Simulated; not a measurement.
## Nudged elastic band run: CH8B3NSi

Input file:

```yaml
crystal:
  periodic: [false, false, false]
  atoms:
    - { symbol: B, position_ang: [-1.165637, -1.132512, 0.680263] }
    - { symbol: B, position_ang: [0.225218, -1.47943, 1.601901] }
    - { symbol: B, position_ang: [0.536457, 0.050722, 1.113299] }
    - { symbol: C, position_ang: [0.137054, 0.408373, -0.33667] }
    - { symbol: "N", position_ang: [-0.929229, -0.384677, -0.613264] }
    - { symbol: Si, position_ang: [0.847717, 1.708277, -1.559121] }
    - { symbol: H, position_ang: [-0.204216, -2.268417, 0.637793] }
    - { symbol: H, position_ang: [-2.270573, -1.431273, 1.042946] }
    - { symbol: H, position_ang: [0.25126, -2.040648, 2.658024] }
    - { symbol: H, position_ang: [0.856306, 0.857608, 1.951971] }
    - { symbol: H, position_ang: [-1.395297, -0.468063, -1.517955] }
    - { symbol: H, position_ang: [0.450811, 3.096111, -1.109809] }
    - { symbol: H, position_ang: [2.352404, 1.596706, -1.571249] }
    - { symbol: H, position_ang: [0.295027, 1.457923, -2.94913] }
basis:
  gaussian: { orbitals: "6-31G" }
hamiltonian:
  xc: pbe
  dispersion: d4
neb:
  order_check: false
  images: 7
  f_tol: 0.05
  max_iterations: 37
  initial_path: linear
  final_atoms:
    - { symbol: B, position_ang: [-1.21352805, -0.9664208, 0.83320724] }
    - { symbol: B, position_ang: [0.23076093, -1.66787363, 1.40481077] }
    - { symbol: B, position_ang: [0.74655799, -0.17631782, 0.97236541] }
    - { symbol: C, position_ang: [0.15017022, 0.41050498, -0.32759108] }
    - { symbol: "N", position_ang: [-1.08981147, -0.13473892, -0.42309362] }
    - { symbol: Si, position_ang: [0.85191481, 1.68758741, -1.5793273] }
    - { symbol: H, position_ang: [-0.53259099, -2.24990456, 0.50327131] }
    - { symbol: H, position_ang: [-2.26113735, -1.09419568, 1.4051933] }
    - { symbol: H, position_ang: [0.35103395, -2.33941062, 2.3871738] }
    - { symbol: H, position_ang: [1.38577167, 0.45676514, 1.77663083] }
    - { symbol: H, position_ang: [-1.7319286, -0.03016342, -1.21016414] }
    - { symbol: H, position_ang: [0.04875227, 1.63454501, -2.86500966] }
    - { symbol: H, position_ang: [0.75230897, 3.07832731, -0.99299296] }
    - { symbol: H, position_ang: [2.29902765, 1.36199559, -1.85547491] }
```

Command:

```bash
$ dft run input.yaml --threads 1 --pin off --max-ram 2048MiB --backend cpu --events-out ev --progress --plain --runs-dir out
```

Output, in part (warnings, iteration lines, the closing report on the highest movable image, with atoms numbered from 0):

```
NEB end point (image 0): max|allowed force component| = 1.019e-2 eV/Å (the criterion of neb.relax_end_points is 1.000e-2)
NEB end point (image 8): max|allowed force component| = 1.001e-2 eV/Å (the criterion of neb.relax_end_points is 1.000e-2)
NEB iter   1: max|band force component| = 2.857e1 eV/Å  barrier→ = 16.7514 eV  barrier← = 16.7517 eV  Δτ_max = 0.2000 Å  (236 SCF iters)
NEB iter   2: max|band force component| = 9.331e0 eV/Å  barrier→ = 4.2602 eV  barrier← = 4.2604 eV  Δτ_max = 0.1285 Å  (198 SCF iters)
NEB iter   3: max|band force component| = 4.515e0 eV/Å  barrier→ = 1.5681 eV  barrier← = 1.5683 eV  Δτ_max = 0.1663 Å  (185 SCF iters)
NEB iter   4: max|band force component| = 1.526e0 eV/Å  barrier→ = 0.3214 eV  barrier← = 0.3217 eV  Δτ_max = 0.2000 Å  (191 SCF iters)
NEB iter   5: max|band force component| = 1.550e0 eV/Å  barrier→ = 0.2903 eV  barrier← = 0.2906 eV  Δτ_max = 0.0993 Å  (198 SCF iters)
NEB iter   6: max|band force component| = 3.418e-1 eV/Å  barrier→ = 0.0268 eV  barrier← = 0.0271 eV  CI = image 4  Δτ_max = 0.0246 Å  (195 SCF iters)
NEB iter   7: max|band force component| = 7.273e-2 eV/Å  barrier→ = 0.0201 eV  barrier← = 0.0204 eV  CI = image 4  Δτ_max = 0.0113 Å  (168 SCF iters)
NEB iter   8: max|band force component| = 3.896e-2 eV/Å  barrier→ = 0.0190 eV  barrier← = 0.0192 eV  CI = image 4  Δτ_max = 0.0000 Å  (347 SCF iters)
Total energy: -12549.16403122 eV, -461.1732720183 hartree
Atom 0 at    -1.216043    -0.969679     0.825511 Å, force     0.007940    -0.003459     0.020986 eV/Å
Atom 1 at     0.231441    -1.680268     1.379635 Å, force    -0.016357     0.004855    -0.010215 eV/Å
Atom 2 at     0.731348    -0.174591     0.972155 Å, force     0.013991    -0.016745     0.003804 eV/Å
Atom 3 at     0.134355     0.430933    -0.316437 Å, force    -0.019484     0.009385     0.002163 eV/Å
Atom 4 at    -1.106194    -0.115985    -0.414516 Å, force    -0.027079    -0.039296     0.018597 eV/Å
Atom 5 at     0.867835     1.699004    -1.560188 Å, force     0.007637    -0.003262     0.009702 eV/Å
Atom 6 at    -0.532081    -2.250234     0.471414 Å, force     0.009990     0.004540     0.003431 eV/Å
Atom 7 at    -2.256155    -1.113290     1.407281 Å, force    -0.004258     0.000109    -0.003922 eV/Å
Atom 8 at     0.360320    -2.362673     2.353218 Å, force    -0.001620    -0.002316    -0.000994 eV/Å
Atom 9 at     1.367093     0.441987     1.790992 Å, force     0.000310     0.012591    -0.011243 eV/Å
Atom 10 at    -1.765724    -0.001186    -1.185037 Å, force     0.033905     0.029698    -0.017444 eV/Å
Atom 11 at    -0.172422     2.738740    -1.924092 Å, force    -0.009890     0.007429    -0.000953 eV/Å
Atom 12 at     2.074154     2.357242    -0.945300 Å, force     0.002043     0.001574    -0.000382 eV/Å
Atom 13 at     1.269374     0.970702    -2.825637 Å, force     0.002872    -0.005103    -0.013530 eV/Å
Dipole moment:    -0.387454     0.322299    -0.665942 e Å
```

The forces met the threshold. Another band between the same ends (7 images) ends at a top of the same energy, where a vibrational analysis finds 1 clearly imaginary mode. Limits of this set-up: no polarisation functions.

Final band (atoms are numbered from 1 in the order of the input):

| image | path coordinate (Å) | energy (kJ/mol) | dihedral N5–C4–Si6–H14 (°) |
| --- | --- | --- | --- |
| 0 | 0.00 | 0.0 | -15 |
| 1 | 0.58 | 0.1 | -30 |
| 2 | 1.17 | 0.7 | -45 |
| 3 | 1.75 | 1.5 | -60 |
| 4 | 2.33 | 1.8 | -75 |
| 5 | 2.91 | 1.6 | -91 |
| 6 | 3.50 | 1.0 | -107 |
| 7 | 4.08 | 0.3 | -123 |
| 8 | 4.67 | 0.0 | -139 |

Run time: 4.1 min on 1 thread of Arm Neoverse V2, with other jobs on the host, peak memory 0.14 GiB.
